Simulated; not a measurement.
All-electron atom: Hs II in [Rn] 5f14 6d5 7s2 (the NIST ground configuration). All-electron calculation, scalar-relativistic Kohn-Sham, revPBE, spin-polarised, spherical densities, finite nucleus; open shells are filled with parallel spins first (spin-orbit coupling, left out, can overturn this in heavy ions); Fermi nuclear charge, rms radius 5.97 fm (estimated from 0.836 A^(1/3) + 0.57 fm). Program: a radial shooting solver on a logarithmic mesh with Libxc functionals.

Normalised radial functions P(r) = r R(r), r in bohr:

```
   r/bohr * 7s up (the largest magnitude, 0.733, reaches the edge; | marks zero)
0.0007584                             | *
 0.001044                             | *
 0.001438                             | *
 0.001997                             | *
  0.00275                             | *
 0.003787                             | *
 0.005257                             | *
 0.007239                             | *
 0.009969                             *
  0.01384                            *|
  0.01906                          *  |
  0.02625                          *  |
  0.03643                          *  |
  0.05017                             |*
   0.0691                             |   *
  0.09592                             |   *
   0.1321                            *|
   0.1819                       *     |
   0.2525                           * |
   0.3477                             |       *
   0.4827                             |     *
   0.6648                    *        |
   0.9155                *            |
    1.271                             |  *
     1.75                             |                     *
     2.41                             |                          *
    3.346                             |                 *
    4.608                             |      *
    6.345                             | *
    8.809                             *
    12.13                             *
```

7s up: eigenvalue -16.509 eV, 6 radial nodes at r = 0.0111, 0.0479, 0.124, 0.269, 0.551, 1.21 bohr, <r> = 2.56 bohr, 90 % of the charge inside 3.68 bohr.

Time and hardware: the run behind this needed 0.42 s of wall time on one thread (processor not recorded).
